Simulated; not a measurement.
The numbers below are computed, except where a source is named.
Species: Rn4+. Configuration: [Xe] 4f14 5d9 6s2 6p2 7s1 (not the ground configuration). Level of theory: scalar-relativistic Kohn-Sham, exchange-only LDA, spin-polarised, spherical densities, finite nucleus; open shells are filled with parallel spins first (spin-orbit coupling, left out, can overturn this in heavy ions); Fermi nuclear charge, rms radius 5.6915 fm (a radial shooting solver on a logarithmic mesh with Libxc functionals).

Unscreened Slater integrals over Kohn-Sham orbitals (hartree). They are taken over the spin-up orbitals. Empty in this configuration: 6d.

integral      value
F0(7s,7s)   0.26423
F0(7s,6p)   0.31099
G1(7s,6p)  0.037793
F0(7s,6s)   0.32075
G0(7s,6s)  0.019448
F0(7s,5d)   0.34082
G2(7s,5d)  0.019742
F0(7s,6d)   0.28912
G2(7s,6d)  0.098725
F0(6p,6p)   0.44541
F2(6p,6p)   0.24585
F0(6p,6s)   0.47965
G1(6p,6s)   0.30605
F0(6p,5d)   0.53704
F2(6p,5d)   0.18812
G1(6p,5d)  0.063546
G3(6p,5d)  0.059018
F0(6p,6d)   0.37325
F2(6p,6d)   0.18628
G1(6p,6d)   0.20072
G3(6p,6d)   0.12881
F0(6s,6s)   0.52824
F0(6s,5d)   0.61727
G2(6s,5d)   0.11914
F0(6s,6d)   0.38925
G2(6s,6d)   0.10407
F0(5d,5d)   0.85555
F2(5d,5d)   0.45345
F4(5d,5d)   0.30696
F0(5d,6d)   0.41810
F2(5d,6d)   0.10773
F4(5d,6d)  0.049536
G0(5d,6d)  0.022503
G2(5d,6d)  0.029691
G4(5d,6d)  0.025321
F0(6d,6d)   0.33290
F2(6d,6d)   0.18227
F4(6d,6d)   0.12483

Derived for the open shells (J is the average intra-shell exchange parameter used in DFT+U). 5d: Racah B = F2/49 - 5 F4/441 = 0.005774 hartree, C = 35 F4/441 = 0.02436 hartree, C/B = 4.22, F4/F2 = 0.677, J = (F2 + F4)/14 = 0.05431 hartree. 6p: J = F2/5 = 0.04917 hartree.

Cost: the run behind this took 0.29 s of wall time on one thread (processor not recorded).
